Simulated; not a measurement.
Values are calculated unless marked as measured or tabulated.
Polarisability of neutral hassium, [Rn] 5f14 6d6 7s2, at imaginary frequency. Code: a radial shooting solver on a logarithmic mesh with Libxc functionals. Model: scalar-relativistic Kohn-Sham, exchange-only LDA, spin-polarised, spherical densities, finite nucleus; open shells are filled with parallel spins first (spin-orbit coupling, left out, can overturn this in heavy ions); Fermi nuclear charge, rms radius 5.97 fm (estimated from 0.836 A^(1/3) + 0.57 fm). Response by self-consistent Sternheimer equations with the Hartree and adiabatic exchange-only LDA kernel, the relativistic mass of each level held fixed and spin-orbit coupling left out.

w (hartree),alpha1(iw) (bohr^3)
0.00266,50.50
0.0143,50.31
0.0360,49.32
0.0697,46.66
0.118,41.82
0.186,35.05
0.280,27.36
0.413,20.01
0.605,13.80
0.892,8.975
1.35,5.465
2.12,3.055
3.59,1.505
6.94,0.5860
17.5,0.1330

Static values: alpha1 = 50.51 bohr^3 (7.485 angstrom^3; uncoupled 108.4). C6 = 634.2, triple-dipole C9 = 21500 atomic units. One-pole (London) frequency 4 C6 / (3 alpha1^2) = 0.331 hartree, against 0.103 for minus the highest occupied eigenvalue. Recommended static value: 36 bohr^3 (Schwerdtfeger and Nagle, 2023 table).

The calculation behind this took 4.8 s (wall time) on one thread (processor not recorded).
